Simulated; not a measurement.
C3H9NSi can be A, `C=C([SiH3])NC`, or B, `CC(=N)C[SiH3]`.

Program: an electronic-structure code. Geometries: PBE0-D4/def2-TZVP. ΔE: electronic, gas phase. CCSD(T)/CBS adds triple-zeta CCSD(T) − MP2 to the extrapolated MP2 energy (def2 sets, frozen cores). DFT in def2-TZVPP. B3LYP here is the variant with VWN-RPA as its local correlation; programs differ in this. Each species was taken in one conformer, which may not be the lowest.

Task: Which is lower in electronic energy at CCSD(T)/CBS, and by how much? (An estimate is asked.)

Result: the program gave: B, by 66.3 kJ/mol.

Task: Give E(B) − E(A) in kJ/mol with CCSD/def2-TZVPP, B3LYP, PBE-D4, MP2/def2-TZVPP, B2PLYP, r2SCAN-D4, PBE0-D4. (Best estimate.)

Result: the program gave: CCSD/def2-TZVPP -69.7, B3LYP -59.4, PBE-D4 -57.7, MP2/def2-TZVPP -68.7, B2PLYP -63.3, r2SCAN-D4 -62.2, PBE0-D4 -60.7. None reverses the order clearly.

Largest T1 diagnostic: 0.012.

Wall-clock times of runs on species here (14 atoms): PBE-D4/def2-TZVPP single point (2 runs), 3.1 to 3.8 s each; CCSD(T)/def2-TZVPP single point (2 runs), 4.8 to 5.3 min each. They ran on 4 threads of Arm Neoverse V1. The hosts were shared, so the times are rough. The program was a development build.
